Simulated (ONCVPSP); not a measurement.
**Plane-wave convergence, ONCV potential for thorium (Th)**

- Element: thorium (Th)
- Generator: ONCVPSP 4.0.1
- Type: optimised norm-conserving Vanderbilt (ONCV)
- Functional: PBE
- Relativity: scalar-relativistic
- Frozen core: [Rn]
- Valence charge: 4
- Reference configuration: 6d3 7s1
- Partial waves: 7s: rc 3.30 bohr, ncon 4, nbas 8, qcut 1.7 1/bohr, 1 projector; p scattering state at 0.15 Ha: rc 3.50 bohr, ncon 3, nbas 8, qcut 2.7 1/bohr, 2 projectors, debl 2.3 Ha; 6d: rc 3.50 bohr, ncon 4, nbas 9, qcut 5 1/bohr, 1 projector; f scattering state at 0.17 Ha: rc 2.95 bohr, ncon 3, nbas 7, qcut 3.8 1/bohr, 2 projectors, debl 2.5 Ha
- Local potential: polynomial inside 2.00 bohr (lpopt 5, dvloc0 0 Ha)
- Core correction: Teter function, fcfact 5.5, rcfact 1.55

In the p channel the program set the typed energies aside and used 0.050, 2.350 Ha. In the f channel the program set the typed energies aside and used -0.104, 2.396 Ha.

Task: For each optimised wave give the share of its norm inside rc, the residual kinetic energy above qcut (Ha) and the cutoffs (Ha) for errors of 10, 1, 0.1 and 0.01 mHa per electron.

Result:

| wave | norm inside rc | residual KE | 10 mHa | 1 mHa | 0.1 mHa | 0.01 mHa |
| --- | --- | --- | --- | --- | --- | --- |
| 7s | 0.286 | 1.9e-03 | 0.9 | 1.8 | 6.4 | 12.7 |
| p projector 1 | 0.231 | 1.9e-04 | 0.6 | 2.6 | 8.4 | 26.7 |
| p projector 2 | 0.167 | 1.8e-02 | 5.1 | 22.7 | 44.7 | 98.1 |
| 6d | 0.648 | 5.7e-10 | 3.2 | 4.6 | 5.7 | 6.8 |
| f projector 1 | 0.930 | 2.1e-02 | 10.6 | 28.0 | 61.3 | not reached |
| f projector 2 | 0.220 | 4.6e-01 | 32.3 | 54.5 | not reached | not reached |

The occupied waves need 4.6 Ha and 6.4 Ha for 1 and 0.1 mHa. The cutoffs count occupied waves only; projector 2 of the f channel, the hardest unoccupied one, needs 54 Ha at the loose tolerance. Note: ghosts flagged at negative energy: s at -96.1 eV, p at -5.8 eV (a further GHOST(-) flag falls on a real empty level of the atom); GHOST(+) flagged for s at 8.1 eV. A true bound ghost makes a file unfit for plane-wave use. 3 of 4 tests not solved or not reliable.

Timing: the ONCVPSP run behind this took 4.3 s on one thread (processor not recorded).
